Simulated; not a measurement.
PBE against PBE0 for C5H11Si (SMILES [CH]=C[Si](C)(C)C), multiplicity 2. Each level is taken at its own relaxed geometries (where no basis is named, def2-TZVP; DFT functionals carry a dispersion term only where D3 is named).

The structure compared is the lowest at PBE0 among those that both levels reach and that pass the checks made (modes over 15 cm⁻¹, clear bonding, no singlet with degenerate open orbitals and, where defined, T1 under 0.022 for singlets or 0.03 for open shells and <S²> within 0.1 of the pure value). Its geometry at PBE0:

```xyz
17

C      0.1389     2.4644    -1.1640
C      0.7040     1.6725    -0.2967
Si     0.0721    -0.0631     0.0910
C     -0.3492    -0.1455     1.9166
C     -1.4445    -0.4239    -0.9452
C      1.4360    -1.2902    -0.2976
H     -0.7131     2.4219    -1.8308
H      1.5916     2.0174     0.2421
H     -0.6910    -1.1472     2.1928
H     -1.1410     0.5637     2.1699
H      0.5217     0.0910     2.5336
H     -2.2486     0.2861    -0.7362
H     -1.2184    -0.3765    -2.0134
H     -1.8221    -1.4272    -0.7293
H      2.3385    -1.0729     0.2799
H      1.1232    -2.3100    -0.0556
H      1.7016    -1.2603    -1.3571
```
Charge 0, spin multiplicity 2.

| quantity | PBE | PBE0 | PBE − PBE0 |
|---|---|---|---|
| lost C–H, Si–C, Si–C, Si–C; formed C–C, C–C, C–C, Si–H (bonds: 4 C–C, 10 C–H, 1 C–Si, 1 H–Si) (Cs) above [CH]=C[Si](C)(C)C (Cs) (kcal/mol) | 25.3 | 27.1 | -1.8 |
| lost C–Si, Si–C, Si–C, C–H …; formed C–C, Si–H, Si–H, Si–H … (bonds: 4 C–C, 8 C–H, 1 C–Si, 3 H–Si) (C1) above [CH]=C[Si](C)(C)C (Cs) (kcal/mol) | 35.0 | 34.8 | +0.2 |
| mean C–C bond (Å) | 1.310 | 1.303 | +0.007 |
| mean C–H bond (Å) | 1.100 | 1.092 | +0.007 |
| mean C–Si bond (Å) | 1.890 | 1.877 | +0.012 |
| highest mode (cm⁻¹) | 3137 | 3226 | -89 |
| harmonic zero-point energy (kcal/mol) | 84.96 | 87.50 | -2.55 |

Energy differences are electronic, without zero-point terms. The ab initio and DFT runs are unrestricted. Only some starts were tried; other isomers or loose complexes may lie lower. Modes are matched by rank, not by symmetry. 

PBE0 is itself an approximate functional, so these are differences between two approximations. Differences are taken before rounding.
Like structures have the same bonds, angles within 12° and torsions within 30°; open shells and d-metal species must also agree within 0.045 Å and 12 % in the top mode, and such a diatomic may not be both longer by over 0.015 Å and stiffer by over 3 % at one level, to screen out the grossest mismatches of electronic state.
Bonds are judged by distance (1.2 times the sum of covalent radii, 1.32 for bridging hydrogen, 1.5 where pieces are held stiffly; atoms across a flat four-ring of two O, N, S or halogen bridges, and doubly bridged s-block atoms, are not joined).
